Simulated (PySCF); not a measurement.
PySCF 2.14 output of a UHF calculation on a single atom or ion in aug-cc-pwCVTZ-DK3, with scalar relativity by spin-free X2C-1e:

```
SCF conv_tol = 1e-09
number electrons alpha = 41  beta = 40
cycle= 1 E= -22187.415863531  delta_E= -0.00326  |g|= 0.0182  |ddm|= 0.101
cycle= 2 E= -22187.4160918983  delta_E= -0.000228  |g|= 0.00553  |ddm|= 0.0265
cycle= 3 E= -22187.4161174106  delta_E= -2.55e-05  |g|= 0.000661  |ddm|= 0.0132
cycle= 4 E= -22187.4161177054  delta_E= -2.95e-07  |g|= 0.0003  |ddm|= 0.00142
cycle= 5 E= -22187.4161177265  delta_E= -2.11e-08  |g|= 6.61e-05  |ddm|= 0.00035
cycle= 6 E= -22187.4161177296  delta_E= -3.14e-09  |g|= 5.96e-06  |ddm|= 0.000136
cycle= 7 E= -22187.4161177296  delta_E= 7.28e-12  |g|= 1.07e-06  |ddm|= 1.77e-05
converged SCF energy = -22187.4161177296  <S^2> = 0.75516016  2S+1 = 2.0051535
```

The run itself started from symmetry-adapted Hartree-Fock orbitals and held the occupation by maximum overlap, so the iterations belong to that start.

Which element, charge and spin multiplicity is this?

Po³⁺ (polonium, charge +3), multiplicity 2; the state was [Xe] 4f14 5d10 6s2 6p1, 2P determinant.

Spin-orbit coupling, absent here, splits the open shell strongly.
